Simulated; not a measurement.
Basis sets compared for trans-Fe(CN)2(en)2 (C6H16FeN6). Charge 0, multiplicity 1. Geometry r2SCAN-D4/def2-SVP. The program on 2 threads of AMD EPYC 7R13 on a shared host and a share (18 GiB) of an NVIDIA H100 80GB HBM3; times are rough, and most runs start from earlier orbitals.

```xyz
29

Fe    0.000    0.000    0.000
C    -0.706   -1.293   -1.235
N    -1.139   -2.087   -1.992
C     0.706    1.293    1.235
N     1.141    2.084    1.994
N    -1.065   -0.852    1.497
C    -2.205    0.042    1.776
C    -2.744    0.535    0.447
N    -1.631    1.167   -0.286
H    -1.405   -1.770    1.198
H    -0.520   -0.982    2.352
H    -3.003   -0.449    2.363
H    -1.816    0.892    2.361
H    -3.089   -0.320   -0.158
H    -3.600    1.218    0.602
H    -1.453    2.104    0.086
H    -1.885    1.263   -1.271
N     1.063    0.849   -1.500
C     2.469    0.443   -1.314
C     2.480   -1.020   -0.910
N     1.633   -1.163    0.289
H     0.717    0.509   -2.402
H     1.003    1.870   -1.505
H     3.086    0.603   -2.217
H     2.881    1.060   -0.498
H     2.024   -1.631   -1.706
H     3.515   -1.372   -0.750
H     2.141   -0.842    1.118
H     1.402   -2.150    0.425
```

Single mean-field runs in def2-TZVP are fitted with def2-universal-jkfit. The restricted singlet is unstable towards broken spin symmetry in Hartree–Fock (as tested in another run); at PBE-D4/def2-SVP, PBE-D4/def2-TZVP, PBE0-D4/def2-SVP, PBE0-D4/def2-TZVP this wasn't settled.

Binding counts from free atoms (Fe quintet, C triplet, N quartet, H doublet) in the same basis, without a counterpoise term.

| level | functions | energy (Eh) | HOMO (eV) | LUMO (eV) | binding per atom (eV) | wall time |
| --- | --- | --- | --- | --- | --- | --- |
| PBE-D4/def2-SVP | 279 | -1829.0920 | -2.88 | -0.70 | 4.30 | 1.9 s |
| PBE0-D4/def2-SVP | 279 | -1829.1186 | -4.90 | 0.24 | 4.14 | 2 s |

Problem. Estimate the rows for PBE-D4/def2-TZVP (with forces), PBE0-D4/def2-TZVP.

Solution. 
```json
{"level": "PBE-D4/def2-TZVP (with forces)", "functions": "513", "energy (Eh)": "-1829.9071", "HOMO (eV)": "-3.38", "LUMO (eV)": "-1.08", "binding per atom (eV)": "4.25", "wall time": "3 s"}
{"level": "PBE0-D4/def2-TZVP", "functions": "513", "energy (Eh)": "-1829.9177", "HOMO (eV)": "-5.31", "LUMO (eV)": "-0.10", "binding per atom (eV)": "4.10", "wall time": "2.5 s"}
```
